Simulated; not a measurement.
Am11+, configuration [Xe] 4f14 5d9 6s2 6p5 (not the ground configuration).

Method: scalar-relativistic Kohn-Sham, PBEsol, spin-polarised, spherical densities, finite nucleus; open shells are filled with parallel spins first (spin-orbit coupling, left out, can overturn this in heavy ions); Fermi nuclear charge, rms radius 5.9048 fm; computed with a radial shooting solver on a logarithmic mesh with Libxc functionals.

Energy parts (hartree):
part                       energy
total                 -30323.7196
kinetic                36111.1842
electron-nucleus      -76567.5215
Hartree                10617.4275
exchange-correlation    -484.8099

Orbitals (lengths in bohr, moments of r in powers of bohr; r(max) is where P^2 peaks):
orbital	occ.	eigenvalue (hartree)	r(max)
1s up	1	-4614.283	0.007666
1s down	1	-4614.280	0.007666
2s up	1	-879.6570	0.04597
2s down	1	-879.6464	0.04597
2p up	3	-724.3349	0.03963
2p down	3	-724.3247	0.03963
3s up	1	-230.0114	0.1304
3s down	1	-230.0051	0.1304
3p up	3	-187.2053	0.1339
3p down	3	-187.1985	0.1339
3d up	5	-151.7454	0.1096
3d down	5	-151.7364	0.1096
4s up	1	-65.14171	0.2896
4s down	1	-65.13037	0.2896
4p up	3	-51.15240	0.3109
4p down	3	-51.14135	0.3110
4d up	5	-37.67341	0.3136
4d down	5	-37.66074	0.3136
4f up	7	-23.63557	0.2702
4f down	7	-23.62229	0.2702
5s up	1	-20.17206	0.5942
5s down	1	-20.12867	0.5940
5p up	3	-15.67266	0.6590
5p down	3	-15.62492	0.6588
5d up	5	-11.03555	0.7322
5d down	4	-10.98535	0.7320
6s up	1	-7.90000	1.175
6s down	1	-7.84787	1.175
6p up	3	-6.44351	1.334
6p down	2	-6.39277	1.334

The highest occupied level is 6p down at -173.96 eV. Spin moment in Bohr magnetons: 2. Summed over all electrons, <r^2> = 28.63 bohr^2, which gives a Langevin (diamagnetic) susceptibility term of -22.7 x 10^-6 cm^3/mol.

Cost: the calculation behind this needed 0.4 s (wall time) on one thread (processor not recorded).
